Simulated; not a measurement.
Coulomb parameter of the 5f shell of the neptunium ion Np2+ in the model configuration [Rn] 5f4 7p1, as a second difference U = [E(n + 0.5) + E(n - 0.5) - 2 E(n)] / (0.5)^2 with all orbitals relaxed. "Bare": the charge of the atom changes with n. "Screened": the 7p shell takes up the change at fixed total charge, which measures U(5f,5f) + U(7p,7p) - 2 U(5f,7p). Calculated with a radial shooting solver on a logarithmic mesh with Libxc functionals: Dirac Kohn-Sham, PBE, spin-unpolarised, spherical densities, finite nucleus; open shells are shared between the two j in proportion to 2j + 1; Fermi nuclear charge, rms radius 5.7436 fm. Estimate both.

Answer. U(bare) = 12.612 eV, U(screened by 7p) = 4.540 eV.

Cost: 5 timed runs behind this took 0.2 to 0.22 s of wall time each (median 0.21 s), on one thread (processor not recorded).
